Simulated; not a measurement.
Question: Am11+, configuration [Hg] 5f2 6p2. All-electron calculation, scalar-relativistic Kohn-Sham, exchange-only LDA, spin-polarised, spherical densities, point nucleus; open shells are filled with parallel spins first (spin-orbit coupling, left out, can overturn this in heavy ions). Program: a radial shooting solver on a logarithmic mesh with Libxc functionals. Some entries of the table are withheld. Estimate them.

orbital,occ.,eigenvalue (hartree),r(max) (bohr)
1s up,1,-4621.084,0.007647
1s down,1,-4621.079,0.007647
2s up,1,-880.0728,0.04591
2s down,1,-880.0690,0.04591
2p up,3,-723.2954,0.03963
2p down,3,-723.2905,0.03963
3s up,1,-229.3718,0.1303
3s down,1,-229.3561,0.1303
3p up,3,-186.2307,0.1339
3p down,3,-186.2143,0.1339
3d up,5,-150.7911,0.1096
3d down,5,-150.7773,0.1096
4s up,1,-64.30887,0.2894
4s down,1,-64.29441,0.2894
4p up,3,-50.23689,0.3111
4p down,3,-50.22255,0.3111
4d up,5,-36.77895,0.3138
4d down,5,-36.76327,0.3138
4f up,7,-22.74936,0.2703
4f down,7,-22.72993,0.2703
5s up,1,-19.42591,0.5947
5s down,1,-19.36925,0.5943
5p up,3,-14.94493,0.6618
5p down,3,-14.87530,0.6611
5d up,5,-10.38624,0.7394
5d down,5,-10.29871,0.7378
6s up,1,-7.57610,1.195
6s down,1,-7.41945,1.190
6p up,2,(1),1.364
5f up,2,(2),0.8852
6p down,0,(3),1.360
5f down,0,(4),0.8784
6d up,0,(5),1.614
6d down,0,(6),1.618
7s up,0,-4.00800,2.178
7s down,0,-3.90660,2.197

Answer: 
(1) 6p up eigenvalue (hartree): -6.18321
(2) 5f up eigenvalue (hartree): -6.04649
(3) 6p down eigenvalue (hartree): -6.01908
(4) 5f down eigenvalue (hartree): -5.92574
(5) 6d up eigenvalue (hartree): -4.68342
(6) 6d down eigenvalue (hartree): -4.53106

The calculation behind this took 0.37 s (wall time) on one thread (processor not recorded).
